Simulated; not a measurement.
Cost and result for the atomization energy of `F[SiH]1C[SiH2]O1` (10 atoms, 10 bonds).

```tsv
atom	x (Å)	y (Å)	z (Å)
F1	-2.0542	-1.2498	-0.7132
Si2	-0.5945	-0.6527	-0.9230
C3	0.4617	-0.6765	0.6224
Si4	0.3045	1.1956	0.4510
O5	-0.6181	1.0037	-0.9433
H6	-0.0799	-1.2342	-2.1791
H7	-0.0027	-1.1267	1.4999
H8	1.4693	-1.0750	0.4985
H9	1.5661	1.9224	0.1679
H10	-0.4524	1.8934	1.5189
```

Total charge 0; spin multiplicity 1. The structure was optimised at the PBE0-D4/def2-TZVP level. Program: an electronic-structure code. All runs use 4 threads of an Arm Neoverse V2 on a shared host. Times are those of one run each, without the atoms' runs, and a repeat can differ threefold. Electronic energies, without spin–orbit coupling; frozen cores. CCSD(T)/CBS adds CCSD(T) − MP2 in def2-TZVPP to the MP2 limit, and its time is that of the two runs behind it. T1 = 0.012. B3LYP takes the VWN-RPA correlation (the form of Gaussian; ORCA's B3LYP/G).

CCSD(T)/CBS is a level of theory with its own doubt, some kJ/mol a heavy atom from the limit and from the frozen cores, so smaller differences don't rank the functionals.

| level | functions | wall time | atomization (kcal/mol) | difference from CCSD(T)/CBS | per bond |
| --- | --- | --- | --- | --- | --- |
| PBE-D4/def2-TZVPP (with forces) | 247 | 1.9 s | 934.2 | 0.4 | 0.0 |
| PBE0-D4/def2-TZVPP | 247 | 2.1 s | 921.8 | -12.0 | -1.2 |
| B3LYP-D4/def2-TZVPP (with forces) | 247 | 3.5 s | 923.8 | -10.0 | -1.0 |
| r2SCAN-D4/def2-TZVPP (with forces) | 247 | 3.8 s | 932.2 | -1.6 | -0.2 |
| B2PLYP/def2-TZVPP | 247 | 3.9 s | 918.6 | -15.2 | -1.5 |
| ωB97X-V/def2-TZVPP | 247 | 6 s | 935.0 | 1.2 | 0.1 |
| ωB97M-V/def2-TZVPP (with forces) | 247 | 8.5 s | 933.3 | -0.5 | -0.1 |
| MP2/def2-QZVPP | 461 | 14 s | 943.8 | 10.0 | 1.0 |
| CCSD(T)/def2-TZVPP | 247 | 92 s | 907.0 | -26.8 | -2.7 |
| CCSD(T)/CBS(def2) | – | 110 s | 933.8 | 0.0 | 0.0 |

The D4 term adds +9.0 kcal/mol with B3LYP and +4.6 kcal/mol with PBE0; it sums over pairs of atoms, weighted by their polarisabilities, and B3LYP, whose exchange is more repulsive, gets the larger term. From PBE to PBE0 (25 % exact exchange), in def2-TZVPP and without D4, the atomization energy moves by −11.6 kcal/mol: exact exchange takes away binding that semilocal exchange gives to molecules. In def2-TZVPP, CCSD(T) changes the Hartree–Fock value by +212.3 kcal/mol (the triples alone add +12.5 kcal/mol) and MP2 changes it by +232.7 kcal/mol; breaking electron pairs costs correlation energy, which Hartree–Fock lacks.
